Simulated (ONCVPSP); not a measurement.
## PBEsol ONCV dataset for Po (Z = 84), scalar-relativistic all-electron reference.

```
Element                 : Po (Z = 84)
Generator               : ONCVPSP 4.0.1
Type                    : optimised norm-conserving Vanderbilt (ONCV)
Functional              : PBEsol
Relativity              : scalar-relativistic
Frozen core             : [Kr] 4d10 4f14
Valence charge          : 24
Reference configuration : 5s2 5p6 5d10 6s1 6p5
Partial waves           : 5s+6s: rc 1.55 bohr, ncon 4, nbas 8, qcut 8.2 1/bohr, 2 projectors; 5p+6p: rc 1.25 bohr, ncon 4, nbas 9, qcut 12.8 1/bohr, 3 projectors, debl 2.4 Ha; 5d: rc 1.75 bohr, ncon 4, nbas 9, qcut 7.3 1/bohr, 2 projectors, debl 3.2 Ha
Local potential         : polynomial inside 1.15 bohr (lpopt 3, dvloc0 6 Ha)
Core correction         : Teter function, fcfact 4.25, rcfact 1.3
```

All-electron outer shells of the reference configuration (PBEsol, scalar-relativistic, ld1.x):

```csv
shell,level (eV),outermost node (bohr),outermost maximum (bohr)
4d,-460.47,0.18,0.38
4f,-174.90,–,0.34
5s,-173.63,0.43,0.76
5p,-107.84,0.47,0.83
5d,-34.78,0.50,0.99
6s,-17.95,0.96,1.77
6p,-6.29,1.10,2.27
```

Results:

```
Cutoffs needed             : 54 Ha and 63 Ha (the cutoffs (Ha) at which the residual kinetic energy of the hardest occupied pseudo-wave falls to 1 and 0.1 mHa per electron)
Ghost test                 : no bound ghost flagged; no localised positive-energy state flagged
Largest excitation error   : -14 meV (all-electron minus pseudo) for 5s2 5p6 5d10 6s2 6p2, out of 4 test configurations
rms error of d²Exc/dni dnj : 7.29 mHa without and 0.89 mHa with the model core
```

Generation and tests took about 5 s on one core of a shared server CPU.
